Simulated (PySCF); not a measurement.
Species: C₅H₁₂N₂.
Cartesian coordinates in Å at the GFN2-xTB level; atoms count from 1:
```
atom  x, y, z in Å
N1    -2.7956    0.3822    0.0213
C2    -1.4882    0.3905   -0.6031
C3    -0.3608   -0.1838    0.2788
N4    -0.7303   -1.5421    0.6643
C5     0.9733   -0.0992   -0.4409
C6     2.2515   -0.0957    0.3436
C7     1.7999    1.1480   -0.3594
H8    -2.9955   -0.5624    0.3371
H9    -2.7852    0.9736    0.8468
H10   -1.2392    1.4175   -0.8816
H11   -1.5571   -0.2041   -1.5195
H12   -0.3071    0.4012    1.2066
H13   -0.7902   -2.1296   -0.1624
H14   -0.0196   -1.9392    1.2695
H15    0.9803   -0.6314   -1.3867
H16    2.1863   -0.1177    1.4216
H17    3.1028   -0.6313   -0.0487
H18    1.4275    1.9625    0.2434
H19    2.3374    1.4704   -1.2381
```

Computed at PBE0/pcSseg-1 (PySCF, non-relativistic), with Q(14N) = 0.02044 b: N1, 14N (I = 1): χzz = -5.454 MHz, η = 0.167; N4, 14N (I = 1): χzz = -5.407 MHz, η = 0.100.

Problem. Find the zero-field quadrupole resonance frequencies of 14N at N1.

Solution. From ν± = (3/4)|χ|(1 ± η/3) and ν0 = |χ|η/2: ν+ 4.318 MHz, ν− 3.863 MHz, ν0 0.455 MHz (primary amine nitrogen).

Problem. Where would the pure quadrupole (NQR) lines of 14N at N4 fall for the rigid, isolated species?

Solution. From ν± = (3/4)|χ|(1 ± η/3) and ν0 = |χ|η/2: ν+ 4.191 MHz, ν− 3.920 MHz, ν0 0.271 MHz (primary amine nitrogen).

In a crystal, neighbours and librations shift these lines. GFN2-xTB bond lengths can be off by several hundredths of an ångström, more for odd bonds, and the gradients follow them. With so small a basis the couplings can be 20 % off.

One conformer stands for the species.

A run of the PBE0/pcSseg-1 NMR shielding calculation behind this (19 atoms in its input) took 89 s on one thread of Intel Xeon at 2.5 GHz, with a peak memory of 0.82 GiB. The host was shared with other jobs.
